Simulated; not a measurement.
Cartesian coordinates in Å:
```
C 2.6756 0.9167 -0.2921
C 2.2690 -0.5303 -0.4523
N 1.0910 -0.9236 0.2917
C 0.7437 -2.3114 0.0402
Ti -0.0529 -0.0722 1.4839
Cl 0.8851 1.6525 2.5445
Cl -0.8438 -1.5143 3.0126
N -1.4899 0.6030 0.5197
C -2.4178 1.2199 1.4513
C -1.9427 0.7313 -0.8446
C -1.0171 0.1425 -1.8822
H 3.5232 1.1287 -0.9468
H 1.8626 1.5951 -0.5633
H 2.9690 1.1426 0.7327
H 2.0790 -0.7426 -1.5156
H 3.1047 -1.1827 -0.1596
H 0.6269 -2.4892 -1.0364
H 1.5239 -2.9847 0.4160
H -0.1925 -2.5855 0.5315
H -2.0716 1.1254 2.4857
H -2.5286 2.2910 1.2414
H -3.4034 0.7414 1.3960
H -2.9349 0.2625 -0.9298
H -2.0982 1.7998 -1.0584
H -0.8898 -0.9310 -1.7389
H -0.0329 0.6123 -1.8498
H -1.4374 0.3029 -2.8773
```

Charge 0, multiplicity 1.

List the PBE0/def2-TZVPP orbital energies in eV. (Best estimate.)

The program gave: Occupied: -4875.09, -2766.52, -2766.44, -545.35, -455.04, -455.03, -454.95, -391.73, -391.65, -279.30, -279.23, -279.16, -279.04, -278.17, -278.06, -258.39, -258.30, -196.61, -196.57, -196.56, -196.53, -196.48, -196.47, -66.58, -42.12, -42.05, -41.93, -25.55, -25.39, -21.81, -21.67, -21.45, -21.44, -18.81, -18.78, -16.89, -16.81, -13.76, -13.58, -13.46, -13.28, -13.09, -12.90, -12.20, -11.95, -11.08, -10.97, -10.55, -10.51, -10.20, -10.14, -9.88, -9.74, -9.68, -9.60, -9.11, -8.89, -8.69, -8.44, -7.13, -6.92. Lowest empty: -1.88, -1.65, -1.02, -0.95, -0.33, 0.52, 1.24, 1.49.
